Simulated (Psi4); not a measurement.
Here is a job for Psi4.
```
memory 2 GB

molecule mol {
-1 1
  O     0.072437    1.403210   -0.197336
  C    -0.003743    0.039027    0.514568
  H     0.678774    1.903421    0.355744
  C    -1.295482   -0.576668   -0.043471
  C     1.168255   -0.779392   -0.074952
  H    -1.321613   -0.690325   -1.147815
  H     1.156039   -0.896331   -1.179742
  H    -2.156850    0.037738    0.236541
  H     2.129441   -0.318226    0.186784
  H    -1.440571   -1.573077    0.391220
  H     1.161096   -1.786682    0.359086
}

set basis def2-svp
set reference rhf

energy('mp2')
print_variables()
```

Question: What does this run give for the nuclear repulsion energy, MP2 correlation energy, total energy?

Answer: 
```yaml
nuclear_repulsion_energy: 123.3710 Eh
MP2 correlation energy: -0.6413 Eh
total_energy: -192.9134 Eh
```

A gas-phase anion may not be bound at this level; its values then depend on the basis.
